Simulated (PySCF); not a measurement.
Spin states of RbAt

Unrestricted PBE0; basis Rb def2-SVP with ECP28, At def2-SVP with ECP60; scalar-relativistic core potentials; PySCF 2.14. Outer shells of the fragments: Rb 5s1; At 5d10 6s2 6p5.

Followed along the bond (rough minima from three points):

```
2Ms+1  unpaired  ⟨S²⟩ at the start  R at minimum (Å)  Te (eV)
    1      none               0.00              3.32     0.00
    3  σ ↑, π ↑               2.00  none in the scan   ≤ 3.17
```

Solutions found at the starting distance of 3.485 Å, counted from the lowest of them; the search is not exhaustive and high or unbound solutions are not listed, so other states can lie among these:

```csv
2Ms+1,unpaired,term,E (eV),⟨S²⟩,⟨Lz²⟩,μ (D)
1,none,¹Σ⁺,0.00,0.00,0.00,-12.46
3,"σ ↑, π ↑",³Π,3.24,2.00,1.00,1.73
1,"σ ↑, π ↓",mixed,3.25,1.00,1.00,2.05
3,σ ↑↑,³Σ⁺,3.44,2.00,0.00,1.79
3,π ↑↑,mixed,4.44,2.00,2.00,1.48
3,π ↑↑,mixed,4.50,2.00,2.00,2.53
3,"σ ↑, π ↑",³Π,4.78,2.00,1.00,2.51
```

A term symbol is given only where ⟨S²⟩ and ⟨Lz²⟩ are close to those of a pure state; real π, δ and φ orbitals otherwise mix terms. A positive dipole means Rb(−)At(+).

These are scalar-relativistic numbers at best; spin–orbit coupling would shift them, the dissociation energy most. Counting both spins, an empty level lies below a filled one in some of these solutions, because spin and occupation are held.

Cost: the PySCF run behind this (2 atoms in its input) took 7.3 s of wall time on one thread of Arm Neoverse V1. The host was shared, so the time is rough.
